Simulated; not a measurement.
Input (PBE0/def2-SVP):

Input:
```yaml
crystal:
  periodic: [false, false, false]
  atoms:
    - {symbol: B, position_ang: [-0.61802600, 0.41469115, 0.02416884]}
    - {symbol: F, position_ang: [0.52723220, -0.20936331, -0.00695393]}
    - {symbol: H, position_ang: [-1.65495985, -0.18918598, -0.05825890]}
basis:
  gaussian:
    orbitals: def2-SVP
hamiltonian:
  xc: {name: PBE0}
magnetization: {spin_polarized: true, initial_magnetization: 1}
```

Output:

```
WARN dft: RAYON_NUM_THREADS=1 ignored (pool sized by the plan → 1); use --threads N
Functional definition: PBE0
integrals: 0.00 GiB planned
324 factors; integrals over basis functions are off by at most 9.4e-4 eV
mean field: 0.08 GiB planned
mean field evaluation 1: about -3401.2820 eV, gradient 1.4e1 eV
mean field evaluation 2: about -3400.7767 eV, gradient 2.0e1 eV
mean field evaluation 4: about -3401.9376 eV, gradient 3.2e-1 eV
mean field evaluation 8: about -3401.9391 eV, gradient 2.5e-2 eV
mean field evaluation 16: about -3401.9391 eV, gradient 2.9e-5 eV
mean field -3401.93910220 eV, -125.0189560886 hartree, gradient 2.9e-5 eV, S^2 0.751445; 0 other end points of the search recorded, 0 dependent functions left out
reference -3401.93912080 eV, -125.0189567721 hartree; 8, 7 occupied and 25, 26 virtual orbitals, 324 factors
Total energy: -3401.93912080 eV, -125.0189567721 hartree
```
